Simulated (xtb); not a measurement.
xtb was given this input:
```
$ xtb mol.xyz --gfn 2 --chrg 1 --opt vtight --json

# file mol.xyz
3

F     -1.22650219    -0.05173641     0.02801968
B      0.03279918    -0.03857405    -0.04425834
F      1.28417101     0.02802332    -0.07211188
```

What does this run give for the HOMO-LUMO gap, total energy at the end of the optimisation?


The HOMO-LUMO gap comes out as 8.29 eV and the total energy at the end of the optimisation is -10.195226 Ha.
